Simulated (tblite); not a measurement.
Compound: C3H9GaGeO.
Geometry (GFN2-xTB, Å), atoms numbered from 1 in this order:
```
atom  x, y, z in Å
C1    -2.363   -1.168    0.342
C2    -2.079    0.116    0.499
Ga3   -0.202    0.830    0.178
C4     0.671    2.674    0.262
O5     0.940   -0.438   -0.288
Ge6    1.884   -1.818   -0.712
H7    -1.598   -1.875    0.041
H8    -3.352   -1.579    0.501
H9    -2.857    0.813    0.803
H10    1.101    2.842    1.252
H11    1.477    2.700   -0.474
H12   -0.040    3.473    0.052
H13    2.725   -2.182    0.480
H14    0.950   -2.944   -1.070
H15    2.738   -1.438   -1.889
```

Method: GFN2-xTB as coded in tblite; computed harmonic values from a numerical Hessian at the method's own geometry, unscaled. The method is semi-empirical: single wavenumbers can be off by several per cent or more. Modes of hydrogen on germanium can be 10 to 20 % off. One conformer, not necessarily the lowest. The optimisation stopped once no atom felt more than 0.01 eV/Å.

Lowest wavenumbers of the output (negative numbers stand for imaginary wavenumbers):
```
mode    cm-1
  1     -33.2
  2      12.0
  3      41.4
  4      71.1
  5      76.7
  6      93.7
  7     139.8
  8     150.3
  9     243.8
 10     262.5
```

Is this structure a minimum?

Not by this Hessian. 1 mode is imaginary beyond 20i (33i cm⁻¹), so at this level the point lies at or near a first-order saddle. The curvature is small, so loose convergence or finite differences may be the whole cause.

Which atoms move in the imaginary mode?

33i: H13 (Ge–H hydrogen) 33 %, H14 (Ge–H hydrogen) 31 %, H15 (Ge–H hydrogen) 30 %. These are shares of the mass-weighted motion.

What is the remedy?

Step along that mode in both directions, optimise again with tighter thresholds and repeat the frequencies. The zero-point energy of this point (61.4 kcal/mol) counts the 38 real modes alone, and thermal corrections from it aren't those of a minimum.

Run time: the GFN2-xTB harmonic vibrations run behind this (15 atoms in its input) took 0.39 s of wall time on one thread of Arm Neoverse V2, with a peak memory of 0.18 GiB. The host was shared with other jobs, which can slow a run.
